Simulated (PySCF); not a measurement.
A species of formula C8H17N has this rotational fingerprint, computed with PBE0-D3(BJ)/def2-SVP geometry optimisation, gas phase (PySCF):

| Property | Result |
| --- | --- |
| Rotational constants | A = 2440, B = 1247, C = 1051 MHz |
| Dipole components | \|μa\| = 0.24 D, \|μb\| = 0.07 D, \|μc\| = 0.44 D |
| Inertial defect | -131.58 u·Å² |
| κ | -0.72 |

Problem. Which structure is it? (One computed conformer of each.)
A. `[CH3:1][N:2]([CH3:3])[CH:4]1[CH2:5][CH2:6][CH2:7][CH2:8][CH2:9]1` with C1–N2–C4–C5 70°, N2–C4–C5–C6 174°, C4–C5–C6–C7 56°, C5–C6–C7–C8 -55°, C6–C7–C8–C9 55°
B. `[CH3:1][CH2:2][CH2:3][N:4]1[CH2:5][CH2:6][CH2:7][CH2:8][CH2:9]1` with C1–C2–C3–N4 -173°, C2–C3–N4–C5 162°, C3–N4–C5–C6 -172°, N4–C5–C6–C7 -56°, C5–C6–C7–C8 53°, C6–C7–C8–C9 -53° (1-propylpiperidine)
C. `[CH3:1][C:2]1([CH3:3])[CH2:4][CH2:5][CH2:6][CH2:7][NH:8][CH2:9]1` with C1–C2–C4–C5 159°, C2–C4–C5–C6 -86°, C4–C5–C6–C7 68°, C5–C6–C7–N8 -51°
D. `[CH3:1][N:2]([CH:3]1[CH2:4][CH2:5]1)[C:6]([CH3:7])([CH3:8])[CH3:9]` with C1–N2–C3–C4 -70°
E. `[CH3:1][CH2:2][CH2:3][CH2:4][N:5]1[CH2:6][CH2:7][CH2:8][CH2:9]1` with C1–C2–C3–C4 179°, C2–C3–C4–N5 174°, C3–C4–N5–C6 66°, C4–N5–C6–C7 167°, N5–C6–C7–C8 -18°, C6–C7–C8–C9 -8°, C7–C8–C9–N5 31°

Solution. D. It is CN(C1CC1)C(C)(C)C, an asymmetric top, point group C1. The candidates at the same level (rigid rotor, commonest isotopes):

```csv
SMILES,A (MHz),B (MHz),C (MHz),μa (D),μb (D),μc (D),Δ (u·Å²),point group,rotor
CN(C)C1CCCCC1,2968,1040,933.2,0.18,0.41,0.20,-114.65,C1,asymmetric top
CCCCN1CCCC1,4840,639.8,592.2,0.11,0.01,0.33,-40.80,C1,near-prolate asymmetric top
CCCN1CCCCC1,3880,814.5,716.9,0.00,0.00,0.29,-45.78,C1,near-prolate asymmetric top
CC1(C)CCCCNC1,2413,1313,1095,0.11,0.76,0.43,-132.75,C1,asymmetric top
CN(C1CC1)C(C)(C)C,2440,1247,1051,0.24,0.07,0.44,-131.58,C1,asymmetric top
```

`CCCN1CCCCC1` has A 59 % too high; `CCCCN1CCCC1` has A 98 % too high; `CC1(C)CCCCNC1` has B 5 % too high; `CN(C)C1CCCCC1` has A 22 % too high. No structure here is proved a minimum.

Run times: 5 timed runs behind this (PBE0-D3(BJ)/def2-SVP geometry optimisation; inputs of 26 atoms) took 90 s to 5.9 min of wall time each (median 3.7 min), on one thread of Arm Neoverse V2 or Intel Xeon Platinum 8488C (where recorded). Some hosts were shared, so the times are rough.
